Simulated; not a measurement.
Results of a calculation; reference values are marked as such.
The barium ion Ba4+, configuration [Kr] 4d10 5s2 5p4 (the NIST ground configuration).

Code: a radial shooting solver on a logarithmic mesh with Libxc functionals. Model: scalar-relativistic Kohn-Sham, BLYP, spin-polarised, spherical densities, finite nucleus; open shells are filled with parallel spins first (spin-orbit coupling, left out, can overturn this in heavy ions); Fermi nuclear charge, rms radius 4.8378 fm.

Energy parts (hartree):
part                       energy
total                  -8132.3274
kinetic                 8584.8860
electron-nucleus      -19601.1130
Hartree                 3080.9029
exchange-correlation    -197.0034

Orbitals (lengths in bohr, moments of r in powers of bohr; r(90%) holds 90 % of the orbital's charge):
orbital	occ.	eigenvalue (hartree)	<1/r>	r(90%)
1s up	1	-1370.836	60.69	0.0461
1s down	1	-1370.831	60.69	0.0461
2s up	1	-217.9239	13.96	0.170
2s down	1	-217.9216	13.96	0.170
2p up	3	-195.5950	13.28	0.157
2p down	3	-195.5911	13.28	0.157
3s up	1	-47.15048	5.043	0.429
3s down	1	-47.14647	5.042	0.429
3p up	3	-39.99147	4.784	0.435
3p down	3	-39.98690	4.784	0.435
3d up	5	-29.58604	4.535	0.417
3d down	5	-29.58164	4.535	0.417
4s up	1	-10.41238	2.086	0.968
4s down	1	-10.40324	2.086	0.968
4p up	3	-8.10058	1.922	1.04
4p down	3	-8.09119	1.922	1.04
4d up	5	-4.74277	1.659	1.20
4d down	5	-4.73032	1.661	1.20
5s up	1	-2.60373	0.8385	2.24
5s down	1	-2.54080	0.8420	2.24
5p up	3	-2.00530	0.7346	2.55
5p down	1	-1.94093	0.7330	2.57
4f up	0	-1.31503	1.082	2.06
4f down	0	-1.28223	1.098	2.02
6s up	0	-1.03253	0.4006	4.55
6s down	0	-1.01651	0.3942	4.60

The highest occupied level is 5p down at -52.815 eV. For comparison, the ionisation energy in NIST's Atomic Spectra Database is 58 eV (theoretical). In exact Kohn-Sham theory the highest level is minus the ionisation energy, but local and semilocal functionals leave it too shallow, through self-interaction and a potential that decays too fast; potentials with the right tail come closer. The density falls to 0.001 e/bohr^3 at r = 3.40 bohr.

The calculation behind this needed 0.31 s of wall time on one thread (processor not recorded).
